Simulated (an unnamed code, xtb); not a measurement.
# Relative energy of two structures of CH3AlBrGa

Structure X is a singlet given by its coordinates and structure Y is `[Ga][CH2][AlH][Br]`, a singlet. Both are isolated molecules in the gas phase, relaxed with B3LYP-D3(BJ)/def2-SVP; the shapes shown needn't be the lowest conformers.

X (Å):

```xyz
7

C     1.9115    1.5495    0.4321
Al    0.4862    2.1310   -0.8063
Br   -1.0896    3.4888    0.5047
Ga   -1.5620    3.0219   -2.3797
H     2.4136    2.4282    0.8747
H     2.6768    0.9260   -0.0582
H     1.4782    0.9714    1.2677
```

Close contacts (Å): C1–Al2 1.98, Al2–Br3 2.46, Al2–Ga4 2.73, Br3–Ga4 2.96, C1–H5 1.10, C1–H6 1.10, C1–H7 1.10.

Y (Å):

```xyz
7

C     1.1707    1.4763    1.2129
Al   -0.5819    1.7784    1.9279
Br   -2.0120   -0.0068    1.9061
Ga    2.4713    0.2344    2.2363
H    -1.0895    3.0721    2.6776
H     1.0859    0.9216    0.2554
H     1.7171    2.4220    1.0306
```

Which of the two would you expect CCSD(T)/def2-SVP + ΔMP2/def2-TZVPP electronic energies to favour?

Structure Y; the calculation gives E(Y) − E(X) = −11.2 kJ/mol.

How the difference moves with the method:

```csv
level,geometry,E(Y) − E(X) (kJ/mol),departure from the last row (kJ/mol),"job, with rough time for the two"
B3LYP-D3(BJ)/def2-SVP,B3LYP-D3(BJ)/def2-SVP,−2.4,+8.9,"optimisation, 73 s"
HF/def2-SVP,B3LYP-D3(BJ)/def2-SVP,−25.2,−14.0,part of the CCSD(T) run
MP2/def2-SVP,B3LYP-D3(BJ)/def2-SVP,−25.3,−14.1,part of the CCSD(T) run
CCSD(T)/def2-SVP,B3LYP-D3(BJ)/def2-SVP,−14.4,−3.2,single point
CCSD(T)/def2-SVP + ΔMP2/def2-TZVPP,B3LYP-D3(BJ)/def2-SVP,−11.2,,"single point, 36 s"
```

The levels shown agree on the order. The largest departure from CCSD(T)/def2-SVP + ΔMP2/def2-TZVPP is that of MP2/def2-SVP, 14.1 kJ/mol. Levels run at GFN2-xTB geometries aren't shown. The last row adds to CCSD(T) the change of the MP2 difference between the two basis sets, here +3.2 kJ/mol.

With harmonic frequencies from B3LYP-D3(BJ)/def2-SVP (ideal gas, rigid rotor, one conformer each, 298.15 K, 1 atm): on the last row, ΔE + ΔZPE = −21.4 kJ/mol. A mode under 50 cm⁻¹ makes harmonic enthalpies and free energies unreliable, so none is given.

The correlated steps freeze 24 core orbitals; the filled d shell of Br and Ga is correlated, in a basis made for valence electrons. Codes used: unnamed code; the last row on 2 threads of Intel(R) Xeon(R) Processor @ 2.70GHz on a shared host.

Run times: 14 timed runs behind this (inputs of 7 atoms) took 0.27 s to 1.8 min of wall time each (median 7.4 s), on 2 threads of Intel Xeon at 2.7 GHz. The machines were shared, and the unnamed code was a development build.
